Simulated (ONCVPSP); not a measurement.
# Pseudopotential generation for U (Z = 92): ONCV, PBE, scalar-relativistic.

| Property | Result |
| --- | --- |
| Element | uranium |
| Generator | ONCVPSP 4.0.1 |
| Type | optimised norm-conserving Vanderbilt (ONCV) |
| Functional | PBE |
| Relativity | scalar-relativistic |
| Frozen core | [Xe] 4f14 5d10 |
| Valence charge | 14 |
| Reference configuration | 5f3 6s2 6p6 6d1 7s2 |
| Partial waves | 6s+7s: rc 1.95 bohr, ncon 3, nbas 8, qcut 6.8 1/bohr, 2 projectors; 6p: rc 2.40 bohr, ncon 3, nbas 7, qcut 4.6 1/bohr, 2 projectors, debl 3.3 Ha; 6d: rc 2.85 bohr, ncon 3, nbas 6, qcut 3.8 1/bohr, 3 projectors, debl 1.4 Ha; 5f: rc 1.30 bohr, ncon 4, nbas 8, qcut 9.3 1/bohr, 1 projector |
| Local potential | polynomial inside 1.10 bohr (lpopt 5, dvloc0 -1 Ha) |
| Core correction | none |

All-electron outer shells of the reference configuration (PBE, scalar-relativistic, ld1.x):

```
shell  level (eV)  outermost node (bohr)  outermost maximum (bohr)
   5d      -98.98                   0.43                      0.80
   6s      -47.86                   0.78                      1.35
   6p      -23.24                   0.89                      1.61
   7s       -4.23                   1.75                      3.50
   5f       -3.34                   0.44                      1.05
   6d       -2.33                   1.07                      2.41
```

Q: Does this generation succeed?

A: No. ONCVPSP 4.0.1 stopped with "ERROR pspot: first pseudo wave function has node, program will stop": the optimised pseudo-wave of the first projector has a node, so the radial equation cannot be inverted for a potential. It happened in the s channel.

Timing: the ONCVPSP run behind this lasted 0.24 s of wall time on one thread (processor not recorded).
